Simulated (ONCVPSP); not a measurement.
# An odd input for ONCVPSP 4.0.1 (holmium (Ho))

Command:

```bash
oncvpsp.x < Ho.dat > Ho.out
```

Input:

```
# ATOM AND REFERENCE CONFIGURATION
# atsym  z   nc   nv     iexc    psfile
  Ho 67.00    9    4        1      upf
#
#   n    l    f
    1    0    2.00
    2    0    2.00
    2    1    6.00
    3    0    2.00
    3    1    6.00
    3    2   10.00
    4    0    2.00
    4    1    6.00
    4    2   10.00
    4    3   11.00
    5    0    2.00
    5    1    6.00
    6    0    2.00
#
# PSEUDOPOTENTIAL AND OPTIMIZATION
# lmax
    3
#
#   l,   rc,      ep,       ncon, nbas, qcut
    0    2.45    0.00    5    8    5.40
    1    1.65    0.00    3    6    4.60
    2    1.90    0.14    4    7    4.80
    3    0.70    0.00    4    8   24.30
#
# LOCAL POTENTIAL
# lloc, lpopt,  rc(5),   dvloc0
    3    5    0.70    0.00
#
# VANDERBILT-KLEINMAN-BYLANDER PROJECTORs
# l, nproj, debl
    0    2    2.20
    1    3    3.70
    2    3    3.70
    3    0    2.90
#
# MODEL CORE CHARGE
# icmod, fcfact, rcfact
    1    0.70    0.00
#
# LOG DERIVATIVE ANALYSIS
# epsh1, epsh2, depsh
   -3.00    5.00    0.02
#
# OUTPUT GRID
# rlmax, drl
    6.00    0.01
#
# TEST CONFIGURATIONS
# ncnf
    4
# nvcnf
#   n    l    f
    4
    4    3   11.00
    5    0    2.00
    5    1    6.00
    6    0    1.00
#
    4
    4    3   11.00
    5    0    2.00
    5    1    6.00
    6    0    0.00
#
    4
    4    3   10.00
    5    0    2.00
    5    1    6.00
    6    0    0.00
#
    5
    4    3   11.00
    5    0    2.00
    5    1    6.00
    6    0    1.00
    5    2    1.00
#
```

This is an input that runs to its end, with one change: iexc set to 1. The unchanged file is no sound one. Note: ghosts flagged at negative energy: s at -1329.3 eV, s at -131.9 eV, p at -556.6 eV, d at -136.1 eV; GHOST(+) flagged for p at 480.5 eV. A true bound ghost makes a file unfit for plane-wave use.

Task: How does the run end?

Result: The program stops in the all-electron atom: "sratom123: lschfb convergence ERROR n,l,iter= 4 3 3".

```
ONCVPSP  (Optimized Norm-Conservinng Vanderbilt PSeudopotential)
scalar-relativistic version 4.0.1

sratom123: lschfb convergence ERROR n,l,iter=   4   3   3
```
